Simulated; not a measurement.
CH₇AlOSi. Total charge 0; spin multiplicity 1. The bonds changed during the relaxation, so this is another structure than the one it started from. The structure was optimised at the PBE0-D4/def2-TZVP level. It is one conformer, not always the lowest.

```xyz
11

O     0.211    0.892   -0.814
C     1.052   -0.264   -0.468
Si    0.106   -0.935    1.085
Al   -1.489    0.728    0.220
H     0.364    1.225   -1.704
H     1.037   -0.970   -1.301
H     2.070    0.093   -0.308
H     0.964   -0.712    2.284
H    -0.039   -2.410    0.924
H    -2.559    0.218   -0.849
H    -1.717    2.133    0.932
```

(1) What is the dipole moment at r2SCAN/def2-TZVPP? (Best estimate.)

(2) And with PBE, B3LYP, ωB97M-V? (Estimate.)

(3) Give the Mulliken charges with r2SCAN, ωB97M-V, B3LYP in def2-TZVPP. (An estimate is asked.)

Results:

(1) The program gave: 3.79 D, with components (2.80, 0.08, -2.55) D in this frame, pointing from negative to positive charge.

(2) The calculation gave: PBE 3.70 D, B3LYP 3.68 D, ωB97M-V 3.69 D.

(3) Computed: 
```csv
atom,r2SCAN,ωB97M-V,B3LYP
O1,-0.19,-0.18,-0.20
C2,-0.11,-0.22,-0.17
Si3,0.04,-0.02,0.06
Al4,0.40,0.28,0.35
H5,0.20,0.19,0.19
H6,0.10,0.15,0.13
H7,0.10,0.14,0.13
H8,-0.08,-0.03,-0.07
H9,-0.08,-0.03,-0.07
H10,-0.19,-0.14,-0.18
H11,-0.19,-0.14,-0.17
```

B3LYP here is the variant with VWN-RPA as its local correlation; programs differ in this.

Wall-clock times of runs on this molecule (11 atoms): PBE0-D4/def2-TZVPP single point, 5.5 s; B97M-V/def2-TZVPP single point, 17 s; wB97M-V/def2-TZVPP single point, 22 s; PBE0-D4/def2-TZVP relaxation, 55 s; PBE0-D4/def2-TZVP vibrational analysis, 4 min. They ran on 2 threads of Arm Neoverse V1. The hosts were shared with other jobs. The program was a development build.
